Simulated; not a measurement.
C2H10N2Si2⁺, that is cyclo-(H2SiNMe)2 with one electron fewer. Charge 1, multiplicity 2. Geometry r2SCAN-D4/def2-SVP, that of the neutral singlet; atoms count from 1.

```xyz
16

Si    0.232   -0.298   -1.212
H     0.470   -1.688   -1.724
H     0.333    0.616   -2.397
N     1.182    0.170    0.186
C     2.602    0.264    0.431
Si   -0.234    0.323    1.205
H    -0.474    1.688    1.779
H    -0.326   -0.643    2.350
N    -1.186   -0.087   -0.208
C    -2.602   -0.276   -0.426
H     2.811    0.890    1.314
H     3.129    0.734   -0.419
H     3.078   -0.720    0.609
H    -3.196    0.551    0.001
H    -2.835   -0.307   -1.503
H    -2.984   -1.218    0.014
```

Estimate the Mulliken populations from the PBE0/def2-TZVP orbitals of the program.


```csv
atom,charge (e),spin (α − β)
Si1,0.30,-0.04
H2,0.05,-0.01
H3,0.05,-0.01
N4,-0.13,0.49
C5,-0.35,-0.02
Si6,0.30,-0.04
H7,0.05,-0.01
H8,0.05,-0.01
N9,-0.13,0.49
C10,-0.35,-0.02
H11,0.18,0.01
H12,0.19,0.02
H13,0.21,0.05
H14,0.19,0.03
H15,0.18,0.00
H16,0.21,0.05
```
Mulliken values depend strongly on the basis.

Where does the spin sit?

Summed by element: Si -0.07, H 0.13, N 0.99, C -0.04, of 1 unpaired in all. Largest on single atoms: N9 0.49, N4 0.49, H13 0.05.

And the Mayer bond orders between heavy atoms (over 0.3)?

Si1–N4 1.02 (1.75 Å); Si1–N9 1.03 (1.75 Å); N4–C5 0.96 (1.44 Å); N4–Si6 1.03 (1.75 Å); Si6–N9 1.02 (1.75 Å); N9–C10 0.96 (1.44 Å).
